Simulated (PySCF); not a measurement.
# Radial density of Ds⁹⁵⁺ (darmstadtium, charge +95)

UHF, [Ne] 3s2 3p3, high-spin 4S determinant. All numbers are calculated (PySCF 2.14, the spin-free X2C one-electron Hamiltonian (Gaussian nucleus), in an uncontracted even-tempered set (16 s from 41 bohr⁻², ratio 2.5; 13 p from 54 bohr⁻², ratio 2.5; 4 d from 200 bohr⁻², ratio 2.7; 4 f from 300 bohr⁻², ratio 2.7)).

| r (bohr) | 4πr²ρ (e/bohr) | 4πr²(ρα − ρβ) |
| --- | --- | --- |
| 0.0133 | 134.1 | 8.8606 |
| 0.0223 | 179.0 | 14.1054 |
| 0.0376 | 184.5 | 5.0842 |
| 0.0632 | 76.57 | 6.4936 |
| 0.106 | 60.16 | 32.9915 |
| 0.179 | 9.657 | 6.5809 |
| 0.301 | 0.06775 | 0.0497 |

Densities and radii are taken from the X2C orbitals without a picture-change correction, which distorts them close to the nucleus.

Spin-orbit coupling, which splits the p, d and f shells strongly at this Z, is absent. Spin-orbit coupling is strong in this species (close to jj coupling), so the high-spin LS determinant is a model state, not a physical level.

The PySCF run behind this took 5.2 s on one thread of Arm Neoverse N1. The host was shared, so the time is rough. Work shared with other runs, such as the integrals, isn't counted.
